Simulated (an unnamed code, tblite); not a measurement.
Cost and result up the ladder for Ag(CO)(OMe) (C2H3AgO2) (8 atoms). Total charge 0; singlet. Geometry: B3LYP-D4/def2-SVP.

```xyz
8

Ag   -0.425    0.172    1.215
C    -0.689    1.254    2.852
O    -0.815    1.912    3.765
O    -0.204   -0.966   -0.370
C     0.398   -0.652   -1.582
H    -0.101    0.180   -2.129
H     0.365   -1.531   -2.260
H     1.471   -0.370   -1.492
```

The unnamed code on 4 threads of Arm Neoverse V2 on a shared host; xTB runs through tblite. Times are rough, summed over both states, and most runs start from the orbitals of an earlier one. PBE0-D4/def2-TZVP serves as the yardstick here, not as an exact answer. The other state is a doublet.

In the def2 sets Ag takes a core potential; there is no spin–orbit coupling. The xTB rows come from tblite.

Raw xTB energies of ions are shifted by several eV.

| level | functions | wall time |
| --- | --- | --- |
| GFN2-xTB | 28 | – |
| GFN1-xTB | 31 | – |
| PBE-D4/def2-TZVP | 182 | 7.5 s |
| PBE0-D4/def2-TZVP (with forces) | 182 | 11 s |
| r2SCAN-D4/def2-TZVP | 182 | 16 s |

(1) Estimate what each level gives for the vertical IE (eV).

## Answers

(1) 
```
                          level  vertical IE (eV)  difference from PBE0-D4/def2-TZVP (eV)
                       GFN2-xTB             13.07                                    4.87
                       GFN1-xTB             13.96                                    5.76
               PBE-D4/def2-TZVP              8.38                                    0.19
PBE0-D4/def2-TZVP (with forces)              8.19                                    0.00
            r2SCAN-D4/def2-TZVP              8.27                                    0.08
```
